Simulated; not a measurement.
The numbers below are computed, except where a source is named.
Fractional charge and spin in the 6p shell of americium: the spin-up occupation runs from 2 to 3 and the spin-down occupation from 2 to 3; the fullest corner is Am2+, [Hg] 5f(up 3.5, down 3.5) 6p(up 3, down 3). Level of theory: scalar-relativistic Kohn-Sham, PBE, spin-polarised, spherical densities, finite nucleus; Fermi nuclear charge, rms radius of each element as measured or else 0.836 A^(1/3) + 0.57 fm (a radial shooting solver on a logarithmic mesh with Libxc functionals). Energy (eV) above the fullest corner. The planes named below are the two flat planes that join the four corners, with an edge along up + down = one added electron.

down \ up,2,2.25,2.5,2.75,3
2,96.191,81.517,67.591,54.407,41.956
2.25,81.517,67.640,54.503,42.097,30.415
2.5,67.591,54.503,42.144,30.507,19.582
2.75,54.407,42.097,30.507,19.627,9.447
3,41.956,30.415,19.582,9.447,0.000

Corners above the fullest one (they belong to Am3+ and the next ion): (up 3, down 2) 41.956 eV, (up 2, down 3) 41.956 eV, (up 2, down 2) 96.191 eV. With half an added electron in each spin the energy lies 0.188 eV from the planes, and with half an added electron in spin up alone -1.483 eV. The planes are only a guide here: the flat-plane condition holds for ground states with one frontier orbital, while this shell lies below other occupied shells, so the corners above the fullest one are inner-hole states and not the ground states of those ions.

Time and hardware: 15 timed runs behind this needed 0.44 to 0.45 s of wall time each (median 0.44 s), on one thread (processor not recorded).
